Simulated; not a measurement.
```yaml
crystal:
  periodic: [false, false, false]
  atoms:
    - {symbol: C, position_ang: [-0.830725, -0.564338, 0.728712]}
    - {symbol: Sn, position_ang: [0.623696, 0.328307, -0.515717]}
    - {symbol: F, position_ang: [2.341511, 0.187152, 0.302584]}
    - {symbol: F, position_ang: [0.833539, -0.709555, -2.102930]}
    - {symbol: I, position_ang: [0.322358, 2.843386, -1.264323]}
    - {symbol: H, position_ang: [-0.889835, -0.003003, 1.659513]}
    - {symbol: H, position_ang: [-0.518009, -1.589791, 0.921477]}
    - {symbol: H, position_ang: [-1.790335, -0.549157, 0.214986]}
basis:
  gaussian: {orbitals: def2-TZVP, fitting: {mean_field: cc-pVTZ-jkfit}, point_charges: [{charge: 1.00, position_ang: [5.854, 0.686, -0.190]}]}
magnetization: {spin_polarized: false, initial_magnetization: 2}
hamiltonian: {xc: {name: HSE06}, dispersion: d3bjatm}
scf: {lower_state_search: full}
```

```sh
$ dft run in.yaml --threads 4 --pin off --events-out ev --progress --plain --max-ram 10444MiB
```

Q: How does the program answer? (Best estimate.)

A: Computed: The program refused the input.
```
Functional definition: HSE06
Error: <dir> the basis set cc-pVTZ-JKFIT has no functions for Sn
```

HSE06 is defined as in plane-wave codes.
